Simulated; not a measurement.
Question: These are the eigenvalues of the occupied orbitals of an atom or ion with whole-number occupations (hartree). Calculated with a radial shooting solver on a logarithmic mesh with Libxc functionals: scalar-relativistic Kohn-Sham, LDA (Slater exchange, VWN5 correlation), spin-polarised, spherical densities, finite nucleus; Fermi nuclear charge, rms radius of each element as measured or else 0.836 A^(1/3) + 0.57 fm.

| orbital | eigenvalue |
|---|---|
| 1s up | -3966.841 |
| 1s down | -3966.835 |
| 2s up | -843.0029 |
| 2s down | -842.8160 |
| 2p up | -733.2928 |
| 2p down | -733.1323 |
| 3s up | -305.4097 |
| 3s down | -305.1942 |
| 3p up | -274.1528 |
| 3p down | -273.9424 |
| 3d up | -246.9656 |
| 3d down | -246.7095 |

Which element is it, and in what charge state? The configuration may be excited. Open shells, if any, are filled with parallel spins first.

Answer: Z = 88, radium, charge +61: Ra61+ in [Ar] 3d9. The list shows which subshells hold electrons but not how many an open one holds; the 1s level, -3966.8 hartree, gives Z - s = 89.1 by -(Z - s)^2/2, which with screening and relativity narrows Z to a few neighbours, and the depths of the outer levels then fix element, charge and occupations together.

Run time: the run behind this needed 0.19 s (wall time) on one thread (processor not recorded).
